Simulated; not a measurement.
Task: Name a neutral molecule of C, F, S, Si and H with HOMO–LUMO gap (PBE/def2-TZVPP) between 1.30 and 1.60 eV and HOMO energy (PBE0/def2-TZVPP) between -6.35 and -6.05 eV (PBE0-D4/def2-TZVP geometry).

Result: `F[SiH]1CC1=S` (1.35 eV, -6.19 eV); `FC1[SiH2]C1=S` (1.54 eV, -6.22 eV). Other molecules can fit too; these were computed, each in one conformer that needn't be the lowest.

Wall-clock times of runs on species here: PBE0-D4/def2-TZVP vibrational analysis (2 runs), 2.2 to 8.4 min each. They ran on 2 threads of AMD EPYC or Intel Xeon Platinum 8488C. Shared hosts; development build.
